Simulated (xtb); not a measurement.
xtb input (GFN2-xTB):

```bash
xtb mol.xyz --gfn 2 --ohess tight --chrg 1 --uhf 0
```
mol.xyz:
```
13

N      1.24776703     1.00862491    -0.54634170
Si     0.00205342     0.16315667     0.12912684
N     -1.49537570     0.78684587    -0.28128707
N     -0.04668954    -1.50678257    -0.82542686
O      0.30288653    -0.49727022     1.50637788
H      2.18735094     1.09915700    -0.14930723
H      1.15165096     1.70641774    -1.27819381
H     -1.63419916     1.80616729    -0.47327914
H     -2.38118077     0.38660021     0.04715029
H     -0.76322799    -2.15851860    -0.46002251
H      0.84679475    -1.99260365    -0.66890706
H     -0.20969760    -1.36625907    -1.76589673
H      0.33068206    -0.02182139     2.38789944
```

End of the output:

```
optimized geometry written to: xtbopt.xyz

           -------------------------------------------------
          | TOTAL ENERGY              -18.327827233395 Eh   |
          | TOTAL ENTHALPY            -18.215416721212 Eh   |
          | TOTAL FREE ENERGY         -18.259021925102 Eh   |
          | GRADIENT NORM               0.000217269983 Eh/α |
          | HOMO-LUMO GAP               6.849065000695 eV   |
           -------------------------------------------------

------------------------------------------------------------------------
------------------------------------------------------------------------
 total:
 SCF:
 ANC optimizer:
 analytical hessian:
```
